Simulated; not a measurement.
`F[CH2][SnH3]` + `CC(=O)O` → `CC(=O)[O][SnH3]` + `CF` at 298.15 K and 1 bar (ligand exchange at the Sn–C bond).

Computed with an electronic-structure code on PBE0-D4/def2-TZVP structures; ΔE is electronic, products minus reactants. CCSD(T)/CBS is the MP2 limit (def2-TZVPP, def2-QZVPP) plus CCSD(T) − MP2 in def2-TZVPP, frozen cores. This one scheme is used for every species. def2 core potentials past Kr. For Sn outer-core shells are correlated without core-valence functions, which leaves a few kJ/mol of doubt a bond. One conformer a species, not always the lowest. Close contacts that the SMILES don't draw, and that count in the energies: Sn···O 2.65 Å in `CC(=O)[O][SnH3]`.

| species | CCSD(T)/CBS energy (Eh) | H − E (kJ/mol) | S (J/(mol·K)) |
| --- | --- | --- | --- |
| `F[CH2][SnH3]` | -354.83026 | 146.2 | 317.9 |
| `CC(=O)O` | -228.87529 | 177.3 | 287.6 |
| `CC(=O)[O][SnH3]` | -444.10417 | 210.9 | 363.7 |
| `CF` | -139.63461 | 113.4 | 222.6 |

H − E and S are ideal-gas, rigid-rotor, harmonic terms from PBE0-D4/def2-TZVP, for one conformer and one mirror image of each species. 1 Eh = 2625.50 kJ/mol, R = 8.31446 J/(mol·K).

Task: By hand: ΔE, ΔH, ΔS and ΔG.

Result: ΔE = (-444.10417) + (-139.63461) − (-354.83026) − (-228.87529) = -0.03323 Eh = -87.2 kJ/mol. Δ(H − E) = 210.9 + 113.4 − 146.2 − 177.3 = 0.8, so ΔH = -86.4 kJ/mol. ΔS = 363.7 + 222.6 − 317.9 − 287.6 = -19.2 J/(mol·K). ΔG = -86.4 − 298.15 × (-19.2)/1000 = -80.7 kJ/mol.

Task: By hand: the equilibrium constant, and the temperature at which ΔG would vanish if ΔH and ΔS stayed fixed.

Result: log₁₀ K = −ΔG/(RT ln 10) = 14.1. ΔG = 0 at ΔH/ΔS = 4500 K, far beyond where these terms or the molecules hold.

ΔH outweighs TΔS. A doubt of 5 kJ/mol in ΔE shifts log₁₀ K by 0.9 here. Other conformers and mirror images would add mixing entropy, several J/(mol·K) or more a flexible species. These are equilibria of isolated gas molecules and say nothing of rates. Largest T1 diagnostic: 0.016 (customary marks: 0.02 for closed shells, 0.045 for open ones).

Wall-clock times of runs on species here (5 to 11 atoms): PBE0-D4/def2-TZVPP single point (4 runs), 0.55 to 2.6 s each on 2 to 4 threads; MP2/def2-QZVPP single point (3 runs), 8.5 to 20 s each on 2 to 4 threads; CCSD(T)/def2-QZVPP single point, 16 s on 2 threads; PBE0-D4/def2-TZVP relaxation (4 runs), 4.2 to 70 s each on 2 to 4 threads; CCSD(T)/def2-TZVPP single point (4 runs), 1.5 s to 4.5 min each on 2 to 4 threads; PBE0-D4/def2-TZVP vibrational analysis (4 runs), 7.5 s to 2.5 min each on 2 to 4 threads. They ran on Arm Neoverse V2 or Intel Xeon Platinum 8488C (where recorded). Some hosts were shared, so the times are rough. The program was a development build.
